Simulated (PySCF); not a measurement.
Structure problem from calculated spectra and properties.

Formula: C5H2ClF3.

* 1H NMR: chemical shifts (computed TMS as zero) by class: 7.52 (1 H), 4.68 (1 H) ppm [GIAO PBE0/pcSseg-1]
* Rotational structure: rotational constants A, B, C: 2.637, 0.790, 0.679 GHz [GFN2-xTB]
* Dipole: 4.60 D [PBE0/def2-SVPD]
* Polarisability: 74.7 au [PBE0/def2-SVPD]
* Triplet: lowest triplet excitation (Tamm–Dancoff): 3.48 eV [TDA PBE0/def2-SVPD]
* NMR, other nuclei: isotropic shieldings of nuclei other than C and H, by class: 247 (3 F), 725 (1 Cl) ppm [GIAO PBE0/pcSseg-1]
* 13C NMR: chemical shifts (computed TMS as zero) by class: 153.2 (1 C), 135.6 (1 C), 131.0 (1 C), 129.3 (1 C), 77.3 (1 C) ppm [GIAO PBE0/pcSseg-1]
* UV, strongest line: among the 6 lowest singlet transitions: S5 at 7.02 eV (176 nm, f = 0.567) [TDDFT PBE0/def2-SVPD]

Electronic properties: PySCF, gas phase, density fitting. Levels stand in brackets. NMR shifts are as computed; neighbouring signals can stand in another order in a measured spectrum. Geometry: GFN2-xTB; no solvent, vibrations or thermal averaging. NMR classes are plain means over equivalent atoms (diastereotopic ones count apart unless rotation or inversion swaps them), as if these changed places fast.

**Question.** What is the compound? Reason from the data.

**Answer.** Numbering: `[F:1][C:2]([F:3])([F:4])/[CH:5]=[C:6]1[CH:7]=[C:8]/1[Cl:9]`. Its formula, C5H2ClF3, gives 3 degrees of unsaturation: 1 ring and 2 π bonds in the structure found. 5 carbons fall into 5 classes; from least to most shielded: vinylic C–Cl carbon [C8] (153.2 ppm), CF3 carbon [C2] (135.6 ppm), alkene CH carbon [C7] (131.0 ppm), fully substituted alkene carbon [C6] (129.3 ppm), alkene CH carbon [C5] (77.3 ppm). Hydrogen classes from least to most shielded: 1 H on an alkene CH carbon, C7 (7.52 ppm), 1 H on an alkene CH carbon, C5 (4.68 ppm). The other shieldings belong to: 247 ppm, fluorine of a CF3 group [F1/F3/F4]; 725 ppm, vinyl chlorine [Cl9]. The optimised geometry has point group Cs and is an asymmetric top. Structure: `FC(F)(F)/C=C1C=C/1Cl`. Computed isomers that give other values at the same levels: `C#C/C(Cl)=C/C(F)(F)F` (static isotropic polarisability: 77.4 au). The assignments are read from this structure; whether some other isomer fits the data as well wasn't checked.

Shape of the structure used: `[F:1][C:2]([F:3])([F:4])/[CH:5]=[C:6]1[CH:7]=[C:8]/1[Cl:9]`: F1–C2–C5–C6 121°.

Wall time of the runs with 11 atoms in the input: PBE0/pcSseg-1 NMR shielding, 19 s; TDDFT PBE0/def2-SVPD (2 runs), 35 to 47 s each. They ran on one thread of Arm Neoverse V2 (where recorded). Each time covers all that its run computed. Some hosts were shared with other jobs, which can slow a run.
